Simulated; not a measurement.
A set of 12 reactions (hydrogenolysis), with CCSD(T)/CBS values in kJ/mol:

```tsv
reaction	ΔE
`CC1(F)[SiH2]C1=O` + H₂ → `CC1[SiH2]C1=O` + H–F	-126.5
`NC1N=C1[SiH3]` + H₂ → `[SiH3]C1=NC1` + NH₃	-67.5
`[SH][Ge]([Cl])([Cl])[Cl]` + H₂ → `[Cl][GeH]([Cl])[Cl]` + H₂S	27.0
`[CH3][Ge]([NH2])([F])[SH]` + H₂ → `[CH3][GeH]([NH2])[F]` + H₂S	30.2
`C[C@H]1[SiH2][C@@H]1Cl` + H₂ → `ClC1C[SiH2]1` + CH₄	-65.6
`CBN[SiH2]C` + H₂ → `BC` + `C[SiH2]N`	122.5
`[NH2][Zn][CH2]F` + H₂ → `[CH3][Zn][NH2]` + H–F	-142.0
`O[SiH2]/C=[CH]\[GeH2][OH]` + H₂ → `C=[CH][GeH2][OH]` + `O[SiH3]`	-11.7
`CC(C)=CBr` + H₂ → `C=C(C)C` + HBr	-67.1
`CBN[SiH2]C` + H₂ → `BN[SiH2]C` + CH₄	-23.2
`C/C=C(\F)[SiH3]` + H₂ → `C=C(F)[SiH3]` + CH₄	-55.3
`[OH][Ga]([OH])[Cl]` + H₂ → `[OH][GaH][Cl]` + H₂O	26.2
```

Gas-phase electronic energies from the program, PBE0-D4/def2-TZVP geometries. CCSD(T)/CBS is the MP2 limit (def2-TZVPP, def2-QZVPP) plus CCSD(T) − MP2 in def2-TZVPP, frozen cores. This one scheme is used for every species. Double bonds are as drawn, so ΔE can hold a change between cis and trans. DFT in def2-TZVPP. For Br, Ga, Ge outer-core shells are correlated without core-valence functions, which leaves a few kJ/mol of doubt a bond. Scalar relativity is left out up to krypton. Each species was taken in one conformer, which may not be the lowest.

Problem. Give the mean, mean absolute and largest difference (level minus CCSD(T)/CBS, kJ/mol) for: r2SCAN-D4, ωB97X-V, ωB97M-V, B2PLYP, PBE, r2SCAN, PBE0, HF/def2-TZVPP, MP2/def2-TZVPP, CCSD(T)/def2-TZVPP, MP2/def2-QZVPP, SCS-MP2/def2-QZVPP, HF/CBS(def2), CCSD/CBS(def2). (Best estimate.)

Solution. Computed: 
```json
{"level": "r2SCAN-D4", "mean": "5.4", "mean absolute": "5.8", "largest": "17.9"}
{"level": "ωB97X-V", "mean": "0.9", "mean absolute": "4.5", "largest": "15.4"}
{"level": "ωB97M-V", "mean": "0.9", "mean absolute": "3.2", "largest": "11.4"}
{"level": "B2PLYP", "mean": "-2.9", "mean absolute": "5.7", "largest": "-9.8"}
{"level": "PBE", "mean": "1.1", "mean absolute": "5.9", "largest": "16.9"}
{"level": "r2SCAN", "mean": "3.8", "mean absolute": "4.5", "largest": "17.4"}
{"level": "PBE0", "mean": "-3.6", "mean absolute": "5.7", "largest": "-9.5"}
{"level": "HF/def2-TZVPP", "mean": "-19.0", "mean absolute": "20.1", "largest": "-33.7"}
{"level": "MP2/def2-TZVPP", "mean": "3.4", "mean absolute": "5.5", "largest": "11.0"}
{"level": "CCSD(T)/def2-TZVPP", "mean": "-0.3", "mean absolute": "1.9", "largest": "4.6"}
{"level": "MP2/def2-QZVPP", "mean": "3.5", "mean absolute": "6.0", "largest": "9.8"}
{"level": "SCS-MP2/def2-QZVPP", "mean": "-0.4", "mean absolute": "2.0", "largest": "6.3"}
{"level": "HF/CBS(def2)", "mean": "-19.4", "mean absolute": "20.5", "largest": "-34.1"}
{"level": "CCSD/CBS(def2)", "mean": "-4.8", "mean absolute": "4.8", "largest": "-6.9"}
```

The largest T1 diagnostic in the set is 0.016, for `CC1(F)[SiH2]C1=O` (customary mark 0.02).

CCSD(T)/CBS is a level of theory with its own doubt, and the functionals carry their triple-zeta basis error, so these figures describe this set and don't rank the functionals.

Wall-clock times of runs on species here (2 to 15 atoms): PBE0-D4/def2-TZVPP single point (32 runs), 0.05 to 7.5 s each on 2 to 4 threads, plus one NVIDIA H100 GPU for one of the runs; B97M-V/def2-TZVPP single point (26 runs), 0.15 to 15 s each on 2 to 4 threads; CCSD(T)/def2-QZVPP single point (10 runs), 0.15 to 17 s each on 2 threads, plus one NVIDIA H100 GPU for 3 of the runs; wB97M-V/def2-TZVPP single point (32 runs), 0.15 to 33 s each on 2 to 4 threads, plus one NVIDIA H100 GPU for one of the runs; PBE0-D4/def2-TZVP relaxation (32 runs), 0.15 s to 2.4 min each on 2 to 4 threads, plus one NVIDIA H100 GPU for 2 of the runs; PBE0-D4/def2-TZVP vibrational analysis (26 runs), 0.15 s to 11 min each on 2 to 4 threads. They ran on various AMD EPYC, Arm Neoverse and Intel Xeon processors (where recorded). Some hosts and some GPUs were shared, so the times are rough. The program was a development build.
